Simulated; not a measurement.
A set of 12 reactions (substitution), with CCSD(T)/CBS values in kJ/mol:

```json
{"reaction": "`COBO` + `N=C[SiH3]` → `C/N=C\\[SiH3]` + `OBO`", "ΔE": "-34.8"}
{"reaction": "`CCC#CCC` + `[NH2][AlH][Cl]` → `C[NH][AlH][Cl]` + `CC#CCC`", "ΔE": "42.2"}
{"reaction": "`[CH3][In]([Cl])[SeH]` + `[OH][Mg][O][SiH3]` → `C[O][Mg][O][SiH3]` + `[Cl][InH][SeH]`", "ΔE": "95.8"}
{"reaction": "`C[O][W](=[NH])(=[NH])[O]C` + `C[N](C)[Cd][SH]` → `C[S][Cd][N](C)C` + `C[O][W](=[NH])(=[NH])[OH]`", "ΔE": "-23.1"}
{"reaction": "`CCSSC` + `CNBCl` → `CCN(C)BCl` + `CSS`", "ΔE": "24.6"}
{"reaction": "`CC(O)F` + `C#CO` → `C#COC(C)O` + H–F", "ΔE": "-5.4"}
{"reaction": "`C[SiH2][NH][SnH3]` + `[NH2][W](=[O])([OH])=[S]` → `C[O][W]([NH2])(=[O])=[S]` + `[SiH3][NH][SnH3]`", "ΔE": "89.8"}
{"reaction": "`O[SiH](S)CCl` + H–F → `FCCl` + `O[SiH2]S`", "ΔE": "89.5"}
{"reaction": "`C=COCCCC` + `BNB` → `BN(B)CC` + `C=COCC`", "ΔE": "23.9"}
{"reaction": "`OBC(F)[SiH3]` + H₂S → `OBC(F)S` + SiH₄", "ΔE": "19.3"}
{"reaction": "`C=C=C(O)[SiH2]O` + H–F → `C=C=C(O)F` + `O[SiH3]`", "ΔE": "96.5"}
{"reaction": "`O[CH2][SnH2][SH]` + `NCS` → `NCSCO` + `[SH][SnH3]`", "ΔE": "-2.0"}
```

Isolated molecules relaxed with PBE0-D4/def2-TZVP; ΔE leaves out vibrations. CBS: MP2 limit from def2 TZ/QZ plus the TZ coupled-cluster correction, frozen cores. This one scheme is used for every species. DFT in def2-TZVPP. B3LYP here is the variant with VWN-RPA as its local correlation; programs differ in this. Elements past krypton have def2 core potentials. For Cd, In, Mg, Se, Sn, W outer-core shells are correlated without core-valence functions, which leaves a few kJ/mol of doubt a bond. Scalar relativity is left out up to krypton. Each species was taken in one conformer, which may not be the lowest.

(1) Give the mean, mean absolute and largest difference (level minus CCSD(T)/CBS, kJ/mol) for: PBE-D4, B3LYP-D4, ωB97M-V, PBE, PBE0, HF/def2-TZVPP, SCS-MP2/def2-TZVPP, CCSD/def2-TZVPP, CCSD(T)/def2-TZVPP, MP2/def2-QZVPP, SCS-MP2/def2-QZVPP, HF/CBS(def2), MP2/CBS(def2), CCSD/CBS(def2). (Estimate.)

The largest T1 diagnostic in the set is 0.022, for `[NH2][W](=[O])([OH])=[S]` (customary mark 0.02).

CCSD(T)/CBS is a level of theory with its own doubt, and the functionals carry their triple-zeta basis error, so these figures describe this set and don't rank the functionals.

## Answers

(1) The program gave:
```
             level  mean  mean absolute  largest
            PBE-D4  -4.6            6.8    -15.8
          B3LYP-D4  -4.0            6.8    -15.0
           ωB97M-V  -2.4            4.8    -15.6
               PBE  -5.6            8.9    -23.4
              PBE0  -4.2            7.0    -20.0
     HF/def2-TZVPP  -6.3           15.8    -35.4
SCS-MP2/def2-TZVPP  -2.1            3.2     -8.3
   CCSD/def2-TZVPP  -2.1            4.9    -10.8
CCSD(T)/def2-TZVPP  -2.2            3.5     -8.1
    MP2/def2-QZVPP   1.7            4.2     10.9
SCS-MP2/def2-QZVPP  -0.9            1.5     -5.1
      HF/CBS(def2)  -6.4           15.8    -35.5
     MP2/CBS(def2)   2.6            5.7     12.4
    CCSD/CBS(def2)   0.1            1.6      3.3
```

Wall-clock times of runs on species here (2 to 19 atoms): PBE-D4/def2-TZVPP single point (46 runs), 0.2 to 20 s each on 2 to 4 threads, plus one NVIDIA H100 GPU for 7 of the runs; B3LYP-D4/def2-TZVPP single point (46 runs), 0.25 to 20 s each on 2 to 4 threads, plus one NVIDIA H100 GPU for 7 of the runs; wB97M-V/def2-TZVPP single point (46 runs), 0.55 to 25 s each on 2 to 4 threads, plus one NVIDIA H100 GPU for 7 of the runs; CCSD(T)/def2-QZVPP single point (6 runs), 0.75 to 33 s each on 2 to 4 threads, plus one NVIDIA H100 GPU for one of the runs; PBE0-D4/def2-TZVP relaxation (45 runs), 0.6 s to 2.4 min each on 2 to 4 threads, plus one NVIDIA H100 GPU for 7 of the runs; PBE0-D4/def2-TZVP vibrational analysis (37 runs), 1.2 s to 6.3 min each on 2 to 4 threads, plus one NVIDIA H100 GPU for 4 of the runs. They ran on various AMD EPYC, Arm Neoverse and Intel Xeon processors (where recorded). Some hosts and some GPUs were shared, so the times are rough. The program was a development build.
